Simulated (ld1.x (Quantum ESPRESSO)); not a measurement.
# molybdenum (Mo): PAW pseudisation with PBEsol, scalar-relativistic reference atom.

* Element: Mo
* Generator: ld1.x (Quantum ESPRESSO) 7.5
* Type: PAW
* Functional: PBEsol
* Relativity: scalar-relativistic
* Frozen core: [Ar] 3d10
* Valence charge: 14
* Reference configuration: 4s2 4p6 4d5 5s1 5p0
* Partial waves: 4s (bound): rcut 1.45, rcutus 1.55 bohr; 5s (bound): rcut 1.45, rcutus 1.55 bohr; 4p (bound): rcut 1.75, rcutus 2.45 bohr; 5p (bound, empty): rcut 1.75, rcutus 2.45 bohr; 4d (bound): rcut 1.80, rcutus 2.05 bohr; 4d channel at 0.2 Ry: rcut 1.80, rcutus 2.05 bohr
* Local potential: all-electron potential smoothed inside 1.35 bohr (lloc = -1)
* Core correction: Bessel-smoothed model core inside 1.15 bohr
* Augmentation charge: BG, radius 1.55 bohr

Task: Is the overlap operator S = 1 + Σ q|β⟩⟨β| positive definite (Bessel basis up to 400 Ry)?

Result: No: its lowest eigenvalue is -0.645, in the p channel, so the generalised eigenproblem breaks down once the basis is large enough.

Its largest configuration-test error is +62 meV (4s2 4p6 4d5 5s0 5p0). Test run stopped at test 2 of 7 (negative rho).

The ghost test of this file was not conclusive. Its overlap operator is not positive definite in a basis up to 400 Ry (lowest eigenvalue p -0.64), so the file is unfit for use: the generalised eigenproblem breaks down once the basis is large enough, and its test numbers describe a broken file.

The run behind this took 2.3 s of wall time on one thread (processor not recorded).
